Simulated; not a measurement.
Species: the fermium ion Fm3+. Configuration: [Rn] 5f11.

Method: scalar-relativistic Kohn-Sham, LDA (Slater exchange, Perdew-Wang correlation), spin-polarised, spherical densities, finite nucleus; open shells are filled with parallel spins first (spin-orbit coupling, left out, can overturn this in heavy ions); Fermi nuclear charge, rms radius 5.89 fm (estimated from 0.836 A^(1/3) + 0.57 fm); computed with a radial shooting solver on a logarithmic mesh with Libxc functionals.

Energy parts (eV):
total: -943539.57
kinetic: 1152382.51
electron-nucleus: -2425714.28
Hartree: 344296.26
exchange-correlation: -14504.06

Orbitals (lengths in bohr, moments of r in powers of bohr):
orbital  occ.  eigenvalue (eV)      <r^2>
1s down     1        -142487.8  0.0002052
1s up       1        -142487.8  0.0002052
2s up       1        -27560.49   0.003030
2s down     1        -27560.46   0.003030
2p up       3        -22172.52   0.002845
2p down     3        -22172.49   0.002845
3s up       1        -7161.548    0.01945
3s down     1        -7161.115    0.01945
3p up       3        -5693.990    0.02162
3p down     3        -5693.534    0.02162
3d up       5        -4578.222    0.01815
3d down     5        -4577.849    0.01815
4s up       1        -1930.772    0.08820
4s down     1        -1930.453    0.08820
4p up       3        -1452.931     0.1055
4p down     3        -1452.634     0.1055
4d up       5        -1028.217     0.1141
4d down     5        -1027.889     0.1140
4f up       7        -598.4066     0.1078
4f down     7        -597.9530     0.1078
5s up       1        -467.8299     0.3588
5s down     1        -466.5081     0.3582
5p up       3        -314.0106     0.4639
5p down     3        -312.3981     0.4632
5d up       5        -168.3429     0.6251
5d down     5        -166.5383     0.6246
6s up       1         -90.3413      1.705
6s down     1         -88.8435      1.719
6p up       3         -53.9106      2.675
6p down     3         -52.8542      2.716
5f up       7         -35.9043      1.346
5f down     4         -34.2073      1.380

The highest occupied level is 5f down at -34.207 eV. Summed over all electrons, <r^2> = 48.12 bohr^2, which gives a Langevin (diamagnetic) susceptibility term of -38.1 x 10^-6 cm^3/mol. For comparison, the ionisation energy in NIST's Atomic Spectra Database is 39.3 eV (semi-empirical). In exact Kohn-Sham theory the highest level is minus the ionisation energy, but local and semilocal functionals leave it too shallow, through self-interaction and a potential that decays too fast; potentials with the right tail come closer. The density falls to 0.001 e/bohr^3 at r = 3.30 bohr.

Run time: the run behind this took 0.43 s of wall time on one thread (processor not recorded).
